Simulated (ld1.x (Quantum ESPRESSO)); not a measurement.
**Cutoff test, hydrogen, ultrasoft**

H, ultrasoft, made with ld1.x (Quantum ESPRESSO) 7.5 (PBE, scalar-relativistic). Core none, reference 1s1. Waves: 1s (bound): rcut 1.40, rcutus 1.50 bohr; 1s channel at 0.15 Ry: rcut 1.40, rcutus 1.50 bohr. Local part: all-electron potential smoothed inside 1.35 bohr (lloc = -1). Core correction: none. Augmentation charge: built from norm-conserving waves at rcut, not smoothed further.

The pseudo-atom Hamiltonian at the reference potential is diagonalised in spherical Bessel functions j_l(qr) that vanish at 20 bohr, with q² up to the cutoff. All-electron valence levels (Ry): 1s -0.4772.

Task: How do the lowest levels (Ry) of each channel move with the cutoff, and are there ghosts?

Result:

```csv
cutoff (Ry),s #1,s #2,p #1,p #2,d #1,d #2,f #1,f #2,Σ f·Δε (mRy)
8,-0.4584,0.0109,0.0295,0.1003,0.0773,0.1847,0.1194,0.2591,18.8
10,-0.4675,0.0104,0.0295,0.1002,0.0773,0.1847,0.1194,0.2591,9.7
12,-0.4726,0.0101,0.0295,0.1002,0.0773,0.1847,0.1194,0.2591,4.6
15,-0.4752,0.0100,0.0295,0.1002,0.0773,0.1847,0.1194,0.2591,2.0
18,-0.4767,0.0099,0.0295,0.1002,0.0773,0.1847,0.1194,0.2591,0.5
21,-0.4771,0.0099,0.0295,0.1002,0.0773,0.1847,0.1194,0.2591,0.1
25,-0.4772,0.0099,0.0295,0.1002,0.0773,0.1847,0.1194,0.2591,0.0
400,-0.4772,0.0099,0.0295,0.1002,0.0773,0.1847,0.1194,0.2591,0.0
```

Result: no extra level below or beside the all-electron valence levels (s, p, d, f tested); 10 mRy is reached at 10 Ry and 1 mRy at 18 Ry.

The calculation behind this took 0.26 s of wall time on one thread (processor not recorded).
